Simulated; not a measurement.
Isolated molecules relaxed with PBE0-D4/def2-TZVP; ΔE leaves out vibrations. CCSD(T)/CBS is the MP2 limit (def2-TZVPP, def2-QZVPP) plus CCSD(T) − MP2 in def2-TZVPP, frozen cores. This one scheme is used for every species. Functionals use def2-TZVPP. B3LYP here is the variant with VWN-RPA as its local correlation; programs differ in this. One conformer a species, not always the lowest.

`F[SiH]([SiH3])[CH2][AlH2]` + H₂ → `F[SiH2][SiH3]` + `[CH3][AlH2]`  (hydrogenolysis of the Si–C bond)

```tsv
level	ΔE (kJ/mol)	difference from CCSD(T)/CBS
PBE-D4	20.7	9.8
PBE0-D4	16.0	5.1
ωB97X-V	6.0	-4.9
ωB97M-V	12.3	1.4
r2SCAN	14.6	3.7
B3LYP	-14.9	-25.8
HF/def2-TZVPP	-39.8	-50.7
SCS-MP2/def2-TZVPP	1.8	-9.1
SCS-MP2/def2-QZVPP	3.4	-7.5
HF/CBS(def2)	-40.2	-51.1
CCSD(T)/CBS	10.9	0
```

Largest T1 diagnostic among the species: 0.012.

In def2-TZVPP, CCSD(T) changes the Hartree–Fock value by +47.4 kJ/mol (the triples alone add +8.7 kJ/mol) and MP2 changes it by +53.7 kJ/mol. From PBE to PBE0 (25 % exact exchange), in def2-TZVPP and without D4, ΔE moves by −3.2 kJ/mol.

CCSD(T)/CBS has its own doubt, a few kJ/mol and more with outer-core shells, so smaller differences from it don't rank the levels.

Wall-clock times of runs on species here (2 to 13 atoms): PBE-D4/def2-TZVPP single point (4 runs), 0.1 to 4.2 s each on 2 to 4 threads; CCSD(T)/def2-QZVPP single point (2 runs), 0.15 s to 6.2 min each on 2 threads. The processor was Arm Neoverse V1 (where recorded). Some hosts were shared, so the times are rough. The program was a development build.
